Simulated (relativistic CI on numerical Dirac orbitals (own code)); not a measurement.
Pu⁴⁵⁺: computed level list

Calculated at this level of theory: Dirac-Coulomb-Breit CI, KLI orbitals optimised for each configuration, model QED, unscaled Slater integrals (own radial code, finite nucleus).

Configuration list (outside the closed core [Ar] 3d10): 4s2 4p6 4d10 4f3, 4s2 4p6 4d9 4f4, 4s2 4p6 4d10 4f2 5s, 4s2 4p5 4d10 4f4, 4s2 4p6 4d10 4f2 5p, 4s2 4p6 4d10 4f 5s2, 4s 4p6 4d10 4f4, 4s2 4p4 4d10 4f5, 4s2 4p6 4d10 4f 5s 5p, 4s2 4p6 4d10 4f2 5d, 4s2 4p6 4d9 4f3 5s, 4s2 4p6 4d10 4f 5p2, 4s2 4p6 4d10 4f 5s 5d, 4s2 4p6 4d9 4f2 5s2, 4s2 4p6 4d10 4f2 5f, 4s2 4p6 4d9 4f3 5p, 4s2 4p6 4d10 4f 5p 5d, 4p6 4d10 4f5, 4s2 4p6 4d10 4f2 5g, 4s2 4p6 4d10 4f2 6s, 4s2 4p6 4d10 4f 5d2, 4s2 4p5 4d10 4f3 5s, 4s2 4p6 4d10 4f2 6p, 4s2 4p5 4d10 4f2 5s2, 4s2 4p6 4d10 4f2 6d, 4s2 4p6 4d10 4f2 6g, 4s2 4p6 4d10 4f2 7s, 4s 4p6 4d10 4f2 5s2, 4p6 4d10 4f4 5s. Levels of other configurations are missing.

The lowest level is 4s2 4p6 4d10 4f3 4I°_9/2, with 63 % of that term; Hund's rules for 4s2 4p6 4d10 4f3 give 4I° with J = 9/2, in agreement.

```
No.     Configuration  Term     J  E (cm⁻¹)    %  Landé g        jj configuration (%)
  1  4s2 4p6 4d10 4f3   4I°   9/2         0   63    0.802                4f5/2^3 (96)
  2  4s2 4p6 4d10 4f3   2D°   3/2     63233   41    0.778                4f5/2^3 (96)
  3  4s2 4p6 4d10 4f3   4G°   5/2    101964   45    0.789                4f5/2^3 (93)
  4  4s2 4p6 4d10 4f3   4I°  11/2    116859   88    0.974          4f5/2^2 4f7/2 (98)
  5  4s2 4p6 4d10 4f3   2G°   9/2    150959   35    0.995          4f5/2^2 4f7/2 (96)
  6  4s2 4p6 4d10 4f3   2K°  13/2    168812   47    1.016          4f5/2^2 4f7/2 (88)
  7  4s2 4p6 4d10 4f3   4F°   5/2    173996   64    0.980          4f5/2^2 4f7/2 (98)
  8  4s2 4p6 4d10 4f3   4S°   3/2    176378   39    1.303          4f5/2^2 4f7/2 (98)
  9  4s2 4p6 4d10 4f3   2G°   7/2    176942   54    0.995          4f5/2^2 4f7/2 (99)
 10  4s2 4p6 4d10 4f3   2K°  15/2    199204   44    1.038          4f5/2^2 4f7/2 (90)
 11  4s2 4p6 4d10 4f3   4G°   7/2    204028   62    1.058          4f5/2^2 4f7/2 (95)
 12  4s2 4p6 4d10 4f3   4D°   1/2    225301   60    0.255          4f5/2^2 4f7/2 (99)
 13  4s2 4p6 4d10 4f3   4D°   3/2    226607   43    1.055          4f5/2^2 4f7/2 (93)
 14  4s2 4p6 4d10 4f3   4D°   5/2    226632   39    1.107          4f5/2^2 4f7/2 (96)
 15  4s2 4p6 4d10 4f3   2H°  11/2    226634   41    1.046          4f5/2^2 4f7/2 (94)
 16  4s2 4p6 4d10 4f3   2H°   9/2    243453   32    1.093          4f5/2^2 4f7/2 (79)
 17  4s2 4p6 4d10 4f3   4I°  13/2    263421   56    1.029          4f5/2 4f7/2^2 (90)
 18  4s2 4p6 4d10 4f3   2H°   9/2    293887   40    1.071          4f5/2 4f7/2^2 (95)
 19  4s2 4p6 4d10 4f3   4I°  15/2    300024   52    1.071          4f5/2 4f7/2^2 (79)
 20  4s2 4p6 4d10 4f3   4F°   7/2    301363   49    1.074          4f5/2 4f7/2^2 (96)
 21  4s2 4p6 4d10 4f3   2H°  11/2    303736   72    1.080          4f5/2 4f7/2^2 (91)
 22  4s2 4p6 4d10 4f3   4S°   3/2    314086   36    1.264          4f5/2 4f7/2^2 (96)
 23  4s2 4p6 4d10 4f3   4D°   7/2    330856   66    1.287          4f5/2^2 4f7/2 (58)
 24  4s2 4p6 4d10 4f3   2D°   5/2    331817   70    1.174          4f5/2 4f7/2^2 (97)
 25  4s2 4p6 4d10 4f3   2H°   9/2    337404   44    1.071          4f5/2 4f7/2^2 (89)
 26  4s2 4p6 4d10 4f3   4G°  11/2    347218   41    1.100          4f5/2 4f7/2^2 (95)
 27  4s2 4p6 4d10 4f3   2P°   1/2    349047   60    0.394          4f5/2 4f7/2^2 (99)
 28  4s2 4p6 4d10 4f3   2I°  13/2    355268   88    1.053          4f5/2 4f7/2^2 (98)
 29  4s2 4p6 4d10 4f3   2L°  17/2    362528  100    1.052         4f5/2 4f7/2^2 (100)
 30  4s2 4p6 4d10 4f3   2D°   3/2    366940   46    1.003          4f5/2 4f7/2^2 (96)
 31  4s2 4p6 4d10 4f3   2F°   5/2    379656   50    0.988          4f5/2 4f7/2^2 (98)
 32  4s2 4p6 4d10 4f3   2F°   7/2    412323   41    1.073          4f5/2 4f7/2^2 (62)
 33  4s2 4p6 4d10 4f3   2G°   9/2    413122   75    1.105          4f5/2 4f7/2^2 (66)
 34  4s2 4p6 4d10 4f3   2K°  15/2    421054   54    1.079                4f7/2^3 (88)
 35  4s2 4p6 4d10 4f3   2F°   7/2    435022   56    1.076          4f5/2 4f7/2^2 (87)
 36  4s2 4p6 4d10 4f3   2G°   9/2    452487   55    1.089                4f7/2^3 (71)
 37  4s2 4p6 4d10 4f3   2H°  11/2    470251   53    1.111                4f7/2^3 (93)
 38  4s2 4p6 4d10 4f3   2D°   3/2    470843   45    1.092                4f7/2^3 (97)
 39  4s2 4p6 4d10 4f3   2D°   5/2    484183   53    1.094                4f7/2^3 (52)
 40  4s2 4p6 4d10 4f3   2F°   5/2    574665   85    0.908          4f5/2 4f7/2^2 (54)
 41  4s2 4p6 4d10 4f3   2F°   7/2    587774   67    1.106                4f7/2^3 (84)
 42       4d9 4f4(3H)    4H   9/2   2466016   22    0.947        4d5/2^5 4f5/2^4 (91)
 43       4d9 4f4(3H)    4H   7/2   2478663   21    0.813        4d5/2^5 4f5/2^4 (85)
 44       4d9 4f4(5I)    6H   5/2   2501498   28    0.702        4d5/2^5 4f5/2^4 (82)
 45       4d9 4f4(3H)    4I  11/2   2501770   20    0.941        4d5/2^5 4f5/2^4 (86)
 46       4d9 4f4(5I)    6G   3/2   2511226   50    0.372        4d5/2^5 4f5/2^4 (82)
 47       4d9 4f4(3F)    4P   1/2   2523484   35    1.697        4d5/2^5 4f5/2^4 (91)
 48       4d9 4f4(3F)    4D   3/2   2532155   20    1.131        4d5/2^5 4f5/2^4 (86)
 49       4d9 4f4(5I)    4L  13/2   2538866   20    0.942        4d5/2^5 4f5/2^4 (85)
 50       4d9 4f4(3F)    4D   5/2   2542791   18    1.181        4d5/2^5 4f5/2^4 (89)
 51       4d9 4f4(1D)    2G   9/2   2559832   15    1.038        4d5/2^5 4f5/2^4 (78)
 52       4d9 4f4(5I)    6I  11/2   2565023   25    1.090  4d5/2^5 4f5/2^3 4f7/2 (85)
 53       4d9 4f4(5I)    6H   9/2   2586210   31    1.095  4d5/2^5 4f5/2^3 4f7/2 (79)
 54       4d9 4f4(5I)    6I  13/2   2587493   30    1.080  4d5/2^5 4f5/2^3 4f7/2 (79)
 55       4d9 4f4(3D)    4F   7/2   2588506   17    1.156        4d5/2^5 4f5/2^4 (63)
 56       4d9 4f4(5I)    4I   9/2   2597055   26    1.017  4d5/2^5 4f5/2^3 4f7/2 (90)
 57       4d9 4f4(5F)    6P   3/2   2598377   33    1.856  4d5/2^5 4f5/2^3 4f7/2 (90)
 58       4d9 4f4(5G)    6F   5/2   2602102   31    1.324  4d5/2^5 4f5/2^3 4f7/2 (89)
 59       4d9 4f4(5G)    6G   7/2   2604351   17    1.148  4d5/2^5 4f5/2^3 4f7/2 (67)
 60       4d9 4f4(5I)    6K  15/2   2608602   23    1.079  4d5/2^5 4f5/2^3 4f7/2 (84)
 61       4d9 4f4(5I)    6G   7/2   2611521   23    0.935  4d5/2^5 4f5/2^3 4f7/2 (89)
 62       4d9 4f4(5I)    4G   5/2   2614136   23    0.768  4d5/2^5 4f5/2^3 4f7/2 (87)
 63       4d9 4f4(3K)    4I  13/2   2619948   20    1.088  4d5/2^5 4f5/2^3 4f7/2 (85)
 64       4d9 4f4(5I)    4K  11/2   2624174   37    0.941  4d5/2^5 4f5/2^3 4f7/2 (92)
 65       4d9 4f4(3K)    4H   7/2   2626849   37    0.899  4d5/2^5 4f5/2^3 4f7/2 (90)
 66       4d9 4f4(3K)    4L  17/2   2629378   24    1.082  4d5/2^5 4f5/2^3 4f7/2 (86)
 67       4d9 4f4(3G)    4D   5/2   2635947   23    1.181  4d5/2^5 4f5/2^3 4f7/2 (83)
 68       4d9 4f4(3K)    4M  19/2   2636827   27    1.061  4d5/2^5 4f5/2^3 4f7/2 (93)
 69       4d9 4f4(5G)    6F   1/2   2638433   30    0.718  4d5/2^5 4f5/2^3 4f7/2 (92)
 70       4d9 4f4(3F)    4G  11/2   2638740   21    1.130  4d5/2^5 4f5/2^3 4f7/2 (85)
```

Energies count from the lowest computed level; ° marks odd parity. Percentages are summed over parent terms; the parents shown are those of the largest component, closed shells are left out there. Filled j subshells are mostly left out of the jj labels.

The mean weight of the leading LS term, summed over parents, in these 70 levels is 43 %, and that of the leading jj configuration (from the same eigenvectors) 87 %, so the LS labels are nominal.

At this charge energies of transitions that change n are usually good to better than 1 %, and those within a shell (Δn = 0) to a few per cent.

LS names give the leading component of a level, which can be under half, so a name can repeat, a term be missing and a line seem to break the LS rules.

Timing: the run behind this needed 18 s (wall time) on one thread (processor not recorded).
